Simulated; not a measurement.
Results of a calculation; reference values are marked as such.
Ionisation ladder of neptunium, from Np44+ to Np65+. Each ion is in the ground configuration listed by NIST, and IE = E(next ion) - E(this ion). Level of theory: scalar-relativistic Kohn-Sham, exchange-only LDA, spin-polarised, spherical densities, point nucleus; open shells are filled with parallel spins first (spin-orbit coupling, left out, can overturn this in heavy ions) (a radial shooting solver on a logarithmic mesh with Libxc functionals).

\begin{tabular}{lrrrrrr}
species & configuration & IE, Delta-SCF (eV) & <r> HOMO (bohr) & IE, NIST (eV) & kind & error (eV) \\ \hline
Np44+ & [Kr] 4d10 4f3 & 2146.0 & 0.297 & 2140 & theory & +6.0 \\
Np45+ & [Kr] 4d10 4f2 & 2221.7 & 0.294 & 2230 & theory & -8.3 \\
Np46+ & [Kr] 4d10 4f1 & 2298.2 & 0.292 & 2310 & theory & -11.8 \\
Np47+ & [Kr] 4d10 & 2697.7 & 0.313 & 2675 & theory & +22.7 \\
Np48+ & [Kr] 4d9 & 2769.4 & 0.312 & 2745 & theory & +24.4 \\
Np49+ & [Kr] 4d8 & 2841.4 & 0.310 & 2817 & theory & +24.4 \\
Np50+ & [Kr] 4d7 & 2913.7 & 0.308 & 2894 & theory & +19.7 \\
Np51+ & [Kr] 4d6 & 2986.3 & 0.306 & 2969 & theory & +17.3 \\
Np52+ & [Kr] 4d5 & 3077.9 & 0.305 & 3041 & theory & +36.9 \\
Np53+ & [Kr] 4d4 & 3152.8 & 0.303 & 3181 & theory & -28.2 \\
Np54+ & [Kr] 4d3 & 3228.0 & 0.301 & 3255 & theory & -27.0 \\
Np55+ & [Kr] 4d2 & 3303.6 & 0.300 & 3338 & theory & -34.4 \\
Np56+ & [Kr] 4d1 & 3379.4 & 0.298 & 3413 & theory & -33.6 \\
Np57+ & [Kr] & 3804.5 & 0.300 & 3718 & theory & +86.5 \\
Np58+ & [Ar] 3d10 4s2 4p5 & 3879.0 & 0.299 & 3792 & theory & +87.0 \\
Np59+ & [Ar] 3d10 4s2 4p4 & 3952.4 & 0.297 & 3872 & theory & +80.4 \\
Np60+ & [Ar] 3d10 4s2 4p3 & 4046.6 & 0.296 & 3947 & theory & +99.6 \\
Np61+ & [Ar] 3d10 4s2 4p2 & 4122.6 & 0.295 & 4353 & theory & -230.4 \\
Np62+ & [Ar] 3d10 4s2 4p1 & 4197.5 & 0.294 & 4441 & theory & -243.5 \\
Np63+ & [Ar] 3d10 4s2 & 4681.3 & 0.281 & 4658 & theory & +23.3 \\
Np64+ & [Ar] 3d10 4s1 & 4767.9 & 0.280 & 4744 & theory & +23.9 \\
Np65+ & [Ar] 3d10 & 7688.0 & 0.132 & 7610 & theory & +78.0 \\
\end{tabular}

Reference values: NIST Atomic Spectra Database (exp. = measured, semi-emp. = semi-empirical, theory = theoretical value adopted there). The ionisation energy per charge of the ion left behind rises most, in proportion, at Np65+ ([Ar] 3d10), from 73.352 to 116.48 eV. Open shells are spherical and high-spin; term and fine-structure splittings are not resolved. Spin-orbit splitting is averaged out at the scalar-relativistic level.

Cost: 23 timed runs behind this took 0.15 to 0.24 s of wall time each (median 0.2 s), on one thread (processor not recorded).
